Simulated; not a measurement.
At XVII, 69 electrons, occupied as [Xe] 4f14 5d1. Method: Dirac Kohn-Sham, BLYP, spin-unpolarised, spherical densities, finite nucleus; open shells fill j = l - 1/2 first; Fermi nuclear charge, rms radius 5.5391 fm; computed with a radial shooting solver on a logarithmic mesh with Libxc functionals.

Normalised radial functions P(r) = r R(r) (large component), r in bohr:

r           4f7/2
0.0007777  0.0000
0.001021   0.0000
0.001329   0.0000
0.001745   0.0000
0.00229    0.0000
0.003006   0.0000
0.003946   0.0000
0.005138   0.0000
0.006744   0.0000
0.008852   0.0001
0.01162    0.0003
0.01525    0.0009
0.02002    0.0025
0.02607    0.0064
0.03421    0.0160
0.04491    0.0385
0.05895    0.0876
0.07737    0.1864
0.1007     0.3583
0.1322     0.6365
0.1736     1.0030
0.2278     1.3728
0.2991     1.5977
0.3894     1.5530
0.5111     1.2340
0.6709     0.7771
0.8806     0.3678
1.156      0.1199
1.505      0.0252
1.976      0.0027
2.593      0.0001

4f7/2: eigenvalue -508.08 eV, 0 radial nodes, <r> = 0.413 bohr, 90 % of the charge inside 0.646 bohr.

The calculation behind this took 0.16 s on one thread (processor not recorded).
